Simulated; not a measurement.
The krypton ion Kr2+, 34 electrons, occupied as [Ar] 3d10 4s2 4p4 (the NIST ground configuration). All-electron calculation, scalar-relativistic Kohn-Sham, BLYP, spin-polarised, spherical densities, point nucleus; open shells are filled with parallel spins first. Program: a radial shooting solver on a logarithmic mesh with Libxc functionals.

Radial electron density D(r) = 4 pi r^2 rho(r):

```
   r/bohr * D(r) (the largest magnitude, 53.3, reaches the edge; | marks zero)
 0.002149 | *
 0.002482 |  *
 0.002866 |  *
  0.00331 |   *
 0.003823 |    *
 0.004415 |      *
 0.005099 |        *
 0.005889 |          *
 0.006747 |            *
 0.007791 |               *
 0.008998 |                   *
  0.01039 |                      *
    0.012 |                          *
  0.01386 |                               *
  0.01601 |                                   *
  0.01849 |                                       *
  0.02135 |                                          *
  0.02466 |                                            *
  0.02848 |                                             *
  0.03289 |                                             *
  0.03798 |                                           *
  0.04386 |                                         *
  0.05065 |                                      *
   0.0585 |                                     *
  0.06756 |                                      *
  0.07802 |                                         *
  0.09011 |                                             *
   0.1041 |                                                  *
   0.1202 |                                                      *
   0.1377 |                                                      *
    0.159 |                                                  *
   0.1837 |                                            *
   0.2121 |                                    *
   0.2449 |                               *
   0.2829 |                              *
   0.3267 |                                *
   0.3773 |                                    *
   0.4357 |                                     *
   0.5032 |                                   *
   0.5812 |                             *
   0.6712 |                     *
   0.7751 |              *
   0.8952 |         *
    1.034 |      *
    1.194 |     *
    1.379 |    *
    1.592 |    *
    1.839 |   *
    2.124 | *
    2.453 |*
     2.81 |*
    3.246 *
    3.748 *
    4.329 *
    4.999 *
    5.773 *
```

D(r) has 3 maxima, at r = 0.0292, 0.130, 0.429 bohr, and minima at 0.0599, 0.274 bohr, inside which lie 2.06, 11.04 electrons.

The run behind this took 0.26 s of wall time on one thread (processor not recorded).
